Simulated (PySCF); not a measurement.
Does the structure fit the spectrum?

A compound C7H13FOSi gives the data below (simulated from a calculation) and was assigned the structure `O[SiH2]/C(=C\C1CC1)CCF`.

13C{1H} NMR (computed): δ 83.8 (CH), 75.7 (CH2), 75.4 (CH2), 21.6 (CH), 15.9 (CH2), 15.6 (CH3), 10.8 (C).

1H NMR (400 MHz, computed): δ 4.99 (m, 1H), 4.72 (m, 1H), 4.34 (m, 1H), 3.91 (m, 1H), 3.65 (m, 1H), 3.60 (m, 1H), 3.54 (m, 1H), 1.23 (d, 3H), 0.86 (m, 1H), 0.48 (m, 1H), -0.04 (m, 1H).

[PySCF 2.14: GFN2-xTB geometry; PBE0/pcSseg-1 with gauge-including orbitals; isolated molecule; no relativistic terms; a single conformation; equivalent nuclei averaged]

Scale: 1H (σref 31.72) and 13C (σref 186.93) against TMS (reference shieldings calculated alike).

(1) Compare with the shifts computed for the proposed structure, pairing carbons in order of shift.

(2) Which isomer fits?

## Answers

(1) Numbering as in the mapped SMILES `[OH:1][SiH2:2]/[C:3](=[CH:4]\[CH:5]1[CH2:6][CH2:7]1)[CH2:8][CH2:9][F:10]`. Each H is labelled by its parent atom.

```tsv
atom	computed for proposal	given list	difference
C4	160.8	83.8	+77.0
C3	142.3	75.7	+66.6
C9	93.0	75.4	+17.6
C8	45.2	21.6	+23.6
C5	18.9	15.9	+3.0
C6	10.0	15.6	-5.6
C7	10.0	10.8	-0.8
```

The rms difference is 40.1 ppm and the largest +77.0 ppm at C4 (alkene CH). The proposal also would give 6 carbon signals, not 7. The carbon types in order of shift don't match either: CH, C, CH2, CH2, CH, CH2, CH2 for the proposal against CH, CH2, CH2, CH, CH2, CH3, C in the data. The proposal doesn't fit.

(2) SMILES C[C@@H]1C[C@]12COC[C@@H](F)[SiH2]2.

Carbon types of the structure: 1 × C, 2 × CH, 3 × CH2, 1 × CH3, leaving 2 H on heteroatoms. δC 83.8: sp3 CH bonded to F and Si; the inductive effect lowers its shielding. δC 75.7, 75.4: sp3 CH2 bonded to O; deshielded by the electronegative neighbour. δC 15.6: methyl carbon; a saturated carbon with 1 carbon neighbour and no heteroatom attached. δH 0.86, 0.48, -0.04: hydrogen on a three-membered-ring carbon; cyclopropane-type protons are shielded by the ring.

Other isomers checked: C=C[C@@]1([C@@H](F)OC)CC[SiH2]1 (rms 40.5 ppm); CC(C)[C@@H]1C[C@]1([SiH3])C(=O)F (rms 40.9 ppm).

The shifts were computed for this structure.

Splittings by 19F in the carbon and heteronuclear signals aren't shown, as no couplings were computed. Shifts are as computed. Against solution values, carbons near 30 ppm lie about +3 ppm off and those near 130 ppm about +5 ppm. Of 1211 compounds with measured shifts, 218 miss one by over three times the rms of a fit or turn the order of signals round; such compounds aren't used in these exercises. No couplings were computed; multiplicities are counted from neighbouring protons, with m where these are inequivalent, close in shift, in a saturated or five-membered ring or joined by F or P, and br s for small geminal =CH2 splittings.

Run times: 4 timed runs behind this (PBE0/pcSseg-1 NMR shielding; inputs of 23 atoms) needed 49 s to 3.4 min of wall time each, on one thread of various Arm Neoverse and Intel Xeon processors. The hosts were shared, so the times are rough.
